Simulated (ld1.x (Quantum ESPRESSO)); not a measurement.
Pseudopotential generation for Ce (Z = 58): PAW, PBE, scalar-relativistic.

- Element: Ce
- Generator: ld1.x (Quantum ESPRESSO) 7.5
- Type: PAW
- Functional: PBE
- Relativity: scalar-relativistic
- Frozen core: [Xe]
- Valence charge: 4
- Reference configuration: 4f1 5d0 6s0 6p0 (charge +3)
- Partial waves: 6s (bound, empty): rcut 3.40, rcutus 3.60 bohr; 6s channel at -0.65 Ry: rcut 3.40, rcutus 3.60 bohr; 6p (bound, empty): rcut 2.60, rcutus 3.45 bohr; 6p channel at -0.6 Ry: rcut 2.60, rcutus 3.45 bohr; 5d (bound, empty): rcut 1.70, rcutus 2.05 bohr; 5d channel at 3.4 Ry: rcut 1.70, rcutus 2.05 bohr; 4f (bound): rcut 1.20, rcutus 1.40 bohr; 4f channel at 1.9 Ry: rcut 1.20, rcutus 1.40 bohr
- Local potential: all-electron potential smoothed inside 1.05 bohr (lloc = -1)
- Core correction: Bessel-smoothed model core, default radius (core density twice the valence density)
- Augmentation charge: BESSEL, radius 0.85 bohr

All-electron outer shells of the reference configuration (PBE, scalar-relativistic, ld1.x):

```json
{"shell": "5s", "level (eV)": "-63.67", "outermost node (bohr)": "0.75", "outermost maximum (bohr)": "1.37"}
{"shell": "5p", "level (eV)": "-45.92", "outermost node (bohr)": "0.81", "outermost maximum (bohr)": "1.53"}
{"shell": "4f", "level (eV)": "-28.65", "outermost node (bohr)": "–", "outermost maximum (bohr)": "0.71"}
{"shell": "5d", "level (eV)": "-23.66", "outermost node (bohr)": "0.92", "outermost maximum (bohr)": "1.99"}
{"shell": "6s", "level (eV)": "-20.68", "outermost node (bohr)": "1.76", "outermost maximum (bohr)": "3.16"}
{"shell": "6p", "level (eV)": "-16.09", "outermost node (bohr)": "2.02", "outermost maximum (bohr)": "3.68"}
```

Task: What does a ghost test show?

Result: Ghost states, extra bound levels that the all-electron valence spectrum of the same l lacks: p at -156.0 eV, p at -35.6 eV (s not tested). A true bound ghost makes a file unfit for plane-wave use.

Task: Is the overlap operator S = 1 + Σ q|β⟩⟨β| positive definite (Bessel basis up to 400 Ry)?

Result: No: its lowest eigenvalue is -0.559, in the s channel, so the generalised eigenproblem breaks down once the basis is large enough.

Test run stopped at test 1 of 7 (negative rho).

Its overlap operator is not positive definite in a basis up to 400 Ry (lowest eigenvalue s -0.56), so the file is unfit for use: the generalised eigenproblem breaks down once the basis is large enough, and its test numbers describe a broken file.

Cost: the run behind this took 2.8 s (wall time) on one thread (processor not recorded).
